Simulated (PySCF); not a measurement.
**Radial density of Hs⁹⁵⁺ (hassium, charge +95)**

UHF, [Ne] 3s2 3p1, 2P determinant. Calculation: PySCF 2.14, in an uncontracted even-tempered set (16 s from 40 bohr⁻², ratio 2.5; 13 p from 52 bohr⁻², ratio 2.5; 4 d from 190 bohr⁻², ratio 2.7; 4 f from 290 bohr⁻², ratio 2.7); the spin-free X2C one-electron Hamiltonian (Gaussian nucleus).

```
r (bohr)  4πr²ρ (e/bohr)  4πr²(ρα − ρβ)
  0.0135           126.0         2.8280
  0.0226           163.5         4.6210
  0.0381           179.1         1.7795
  0.0640           72.55         1.9685
   0.108           38.03        10.8454
   0.181           5.477         2.2190
   0.305         0.03816         0.0177
```

Densities and radii are taken from the X2C orbitals without a picture-change correction, which distorts them close to the nucleus.

Spin-orbit coupling, absent here, splits the open shell strongly.
